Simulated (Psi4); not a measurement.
hafnium atom (Hf), triplet (typed; the unrestricted solution is spin-contaminated) (core potentials on Hf).

Input for Psi4:
```
memory 2 GB

molecule {
0 3
  Hf    0.00000000    0.00000000    0.00000000
}

set basis def2-svpd
set reference uks
set scf_type pk
set puream true
set d_convergence 1e-8
set dft_radial_points 99
set dft_spherical_points 590

energy('pbe0')
print_variables()
```

Problem. Predict ⟨S²⟩ of the unrestricted solution from PBE0/def2-SVPD (Psi4).

Solution. 2.24 (a pure triplet has 2)

Problem. Give the number of basis functions at the level PBE0/def2-SVPD.

Solution. 35

The ⟨S²⟩ belongs to the state on which the SCF converged, which isn't shown to be the lowest.
